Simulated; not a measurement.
Born–Oppenheimer molecular dynamics of BF$_{3}$H$_{2}$ (6 atoms, charge 0, multiplicity 1). It starts at the highest image of a converged band. Of that band: Neighbouring images differ by up to 1.3 eV, so the band resolves the path poorly. A vibrational analysis at the climbing image gives one clearly imaginary mode, 1219i cm⁻¹: a first-order saddle point.

Theory: RKS PBE0/def2-SVPD.

```yaml
ensemble: NVE (velocity Verlet)
time_step: 0.5 fs
steps_asked: 200
starting_velocities_drawn_for: 100 K
seed: 5894
```

Frames 1 fs apart, positions in Å, forces in eV/Å.

Velocities at 50.0 fs (Å/ps):

```
B -7.38 5.33 -13.58
F 8.02 0.11 16.33
F 0.43 -0.58 -2.97
F -1.46 0.82 -2.18
H -25.06 -49.67 -17.77
H -27.51 -14.06 -47.25
```

```xyz
6
Properties=species:S:1:pos:R:3:forces:R:3 time_fs=50.0 energy_less_start_eV=-0.785 T=1619
B -0.409 0.100 -0.901 0.46 0.72 -0.36
F 0.604 -0.438 1.528 0.05 0.64 -0.32
F 0.416 -0.873 -1.180 0.89 -0.25 -0.60
F -1.469 -0.298 -0.269 -1.33 0.23 0.51
H 0.678 -1.108 2.137 0.05 -0.57 0.48
H -0.218 1.264 -1.253 -0.12 -0.76 0.28
6
Properties=species:S:1:pos:R:3:forces:R:3 time_fs=51.0 energy_less_start_eV=-0.803 T=1653
B -0.416 0.105 -0.914 0.44 0.08 -0.36
F 0.612 -0.438 1.544 0.12 -0.11 0.33
F 0.417 -0.874 -1.183 0.72 0.01 -0.51
F -1.471 -0.297 -0.271 -1.19 0.29 0.47
H 0.653 -1.159 2.121 -0.03 0.18 -0.19
H -0.246 1.247 -1.299 -0.05 -0.45 0.24
6
Properties=species:S:1:pos:R:3:forces:R:3 time_fs=52.0 energy_less_start_eV=-0.796 T=1638
B -0.423 0.111 -0.929 0.37 -0.66 -0.26
F 0.620 -0.437 1.561 0.11 -0.94 0.89
F 0.418 -0.875 -1.186 0.53 0.26 -0.42
F -1.473 -0.296 -0.273 -1.02 0.37 0.41
H 0.628 -1.209 2.103 -0.03 1.02 -0.76
H -0.275 1.225 -1.343 0.03 -0.04 0.14
6
Properties=species:S:1:pos:R:3:forces:R:3 time_fs=53.0 energy_less_start_eV=-0.775 T=1600
B -0.429 0.116 -0.943 0.27 -1.40 -0.10
F 0.628 -0.438 1.578 0.05 -1.43 1.09
F 0.419 -0.875 -1.190 0.36 0.48 -0.34
F -1.476 -0.295 -0.275 -0.81 0.46 0.32
H 0.603 -1.250 2.078 0.03 1.50 -0.97
H -0.303 1.203 -1.385 0.10 0.38 0.02
6
Properties=species:S:1:pos:R:3:forces:R:3 time_fs=54.0 energy_less_start_eV=-0.770 T=1590
B -0.436 0.120 -0.957 0.17 -1.97 0.05
F 0.636 -0.439 1.595 -0.01 -1.38 0.93
F 0.420 -0.875 -1.194 0.21 0.68 -0.27
F -1.479 -0.293 -0.276 -0.60 0.54 0.22
H 0.578 -1.276 2.044 0.08 1.45 -0.83
H -0.330 1.185 -1.427 0.15 0.68 -0.09
6
Properties=species:S:1:pos:R:3:forces:R:3 time_fs=55.0 energy_less_start_eV=-0.783 T=1615
B -0.442 0.122 -0.972 0.08 -2.26 0.12
F 0.644 -0.440 1.613 -0.01 -0.78 0.52
F 0.422 -0.875 -1.198 0.09 0.83 -0.21
F -1.483 -0.292 -0.277 -0.39 0.60 0.12
H 0.553 -1.288 2.002 0.07 0.85 -0.44
H -0.356 1.173 -1.470 0.16 0.75 -0.11
6
Properties=species:S:1:pos:R:3:forces:R:3 time_fs=56.0 energy_less_start_eV=-0.794 T=1636
B -0.448 0.122 -0.986 0.00 -2.23 0.10
F 0.653 -0.442 1.631 0.09 0.18 0.08
F 0.424 -0.875 -1.202 -0.01 0.93 -0.17
F -1.487 -0.290 -0.279 -0.20 0.65 0.03
H 0.529 -1.293 1.956 -0.04 -0.11 -0.01
H -0.380 1.168 -1.514 0.16 0.57 -0.02
6
Properties=species:S:1:pos:R:3:forces:R:3 time_fs=57.0 energy_less_start_eV=-0.795 T=1637
B -0.454 0.120 -1.000 -0.08 -1.95 -0.02
F 0.661 -0.444 1.649 0.22 0.92 -0.15
F 0.425 -0.874 -1.206 -0.08 0.99 -0.13
F -1.491 -0.287 -0.280 -0.03 0.68 -0.06
H 0.505 -1.299 1.910 -0.18 -0.85 0.21
H -0.403 1.168 -1.558 0.15 0.22 0.16
6
Properties=species:S:1:pos:R:3:forces:R:3 time_fs=58.0 energy_less_start_eV=-0.799 T=1645
B -0.460 0.117 -1.014 -0.16 -1.57 -0.16
F 0.669 -0.446 1.668 0.22 0.81 -0.08
F 0.427 -0.872 -1.210 -0.13 0.99 -0.11
F -1.495 -0.284 -0.281 0.11 0.69 -0.14
H 0.479 -1.312 1.865 -0.19 -0.74 0.12
H -0.424 1.171 -1.601 0.14 -0.18 0.38
6
Properties=species:S:1:pos:R:3:forces:R:3 time_fs=59.0 energy_less_start_eV=-0.802 T=1650
B -0.466 0.112 -1.028 -0.26 -1.19 -0.28
F 0.678 -0.447 1.686 0.02 -0.09 0.10
F 0.428 -0.870 -1.214 -0.15 0.96 -0.09
F -1.498 -0.281 -0.282 0.24 0.68 -0.22
H 0.452 -1.332 1.821 0.01 0.15 -0.07
H -0.444 1.172 -1.640 0.14 -0.51 0.56
6
Properties=species:S:1:pos:R:3:forces:R:3 time_fs=60.0 energy_less_start_eV=-0.789 T=1626
B -0.472 0.105 -1.043 -0.36 -0.89 -0.32
F 0.686 -0.448 1.704 -0.29 -1.09 0.16
F 0.430 -0.868 -1.218 -0.16 0.89 -0.08
F -1.502 -0.278 -0.284 0.34 0.66 -0.29
H 0.424 -1.351 1.777 0.31 1.14 -0.14
H -0.463 1.168 -1.673 0.15 -0.71 0.68
6
Properties=species:S:1:pos:R:3:forces:R:3 time_fs=61.0 energy_less_start_eV=-0.778 T=1604
B -0.479 0.099 -1.058 -0.45 -0.70 -0.29
F 0.694 -0.450 1.722 -0.52 -1.67 0.07
F 0.431 -0.865 -1.222 -0.15 0.80 -0.07
F -1.506 -0.274 -0.285 0.43 0.61 -0.34
H 0.400 -1.358 1.732 0.54 1.72 -0.06
H -0.480 1.157 -1.700 0.16 -0.77 0.70
```

Of the whole run (100 fs, mean temperature of the second half 1637 K): The conserved energy stayed within 0.093 meV per atom of its start (net change -0.073 meV per atom), so the integration is sound. The system heated up, since it started high on the potential surface and ran downhill. A run of 0.1 ps of so small a system gives no equilibrium averages. The orbitals stay closed-shell, which can raise the energy where a bond breaks towards radicals; this wasn't checked here.

Time of the run: 4.5 min on 2 threads of Arm Neoverse V1, on a shared host, peak memory 0.18 GiB.
